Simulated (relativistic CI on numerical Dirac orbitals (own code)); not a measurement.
## Hyperfine structure of Ac⁷¹⁺, mass number 227

Method of calculation: Dirac-Coulomb-Breit CI, orbitals from a KLI potential per configuration, model QED (radiative potential, 1s self-energy scaled to tabulated hydrogen-like ionisation energies), unscaled Slater integrals (own radial code, finite nucleus).

Configurations in the expansion (outside the closed core [Ne]): 3s2 3p6, 3s2 3p5 3d, 3s 3p6 3d, 3s2 3p5 4s, 3s2 3p5 4p, 3s2 3p5 4d, 3s2 3p5 4f, 3s 3p6 4s, 3p6 3d2, 3p5 3d3, 3p5 3d2 4s, 3p5 3d2 4p, 3p5 3d2 4d, 3p5 3d2 4f, 3p6 3d 4s, 3p5 3d 4s2, 3p5 3d 4s 4p, 3p5 3d 4s 4d, 3p5 3d 4s 4f. Double excitations out of closed p, d and f shells are left out; levels of such configurations are missing from the list, as are those of other unlisted configurations, and high levels can miss mixing partners.

Nuclear spin I = 3/2, μ = 1.1 μN, Q = 1.74 b (tables of Stone and Pyykkö). The electronic factors are computed for point nuclear moments, without core polarisation or the Bohr-Weisskopf and QED corrections.

```
           Level  E (10³ cm⁻¹)  A (GHz)  B (GHz)
3s2 3p5 3d 3P°_1        2565.2    219.2      461
3s2 3p5 3d 3F°_3        2589.0    227.9    -1220
3s2 3p5 3d 3D°_2        2636.0    228.3    -36.8
3s2 3p5 3d 3F°_4        4004.2    149.1    -1190
3s2 3p5 3d 3D°_3        4177.0    129.8      533
3s2 3p5 3d 1P°_1        4480.7   -108.5    -31.5
3s2 3p5 3d 3F°_2        9442.3     1079      305
  3s 3p6 3d 3D_1       11841.5    -2602      136
```

Levels with J = 0, under 50 % of one LS term, or S terms without an open s electron are left out. Small factors come from cancelling terms and can be off by tens of per cent or more.

At this charge energies of transitions that change n are usually good to better than 1 %, and those within a shell (Δn = 0) to a few per cent.

(1) Give the hyperfine levels of 3s2 3p5 3d 3F°_2 relative to its centre of gravity.

Results:

(1) With K = F(F + 1) − I(I + 1) − J(J + 1), E = AK/2 + B[¾K(K + 1) − I(I + 1)J(J + 1)]/[2I(2I − 1)J(2J − 1)]: F = 1/2: -4587, F = 3/2: -3236, F = 5/2: -730.3, F = 7/2: 3313 GHz.

LS names give the leading component of a level, which can be under half, so a name can repeat, a term be missing and a line seem to break the LS rules.

The calculation behind this took 1.7 s of wall time on one thread of Arm Neoverse V1. The host was shared with other jobs, which can slow a run.
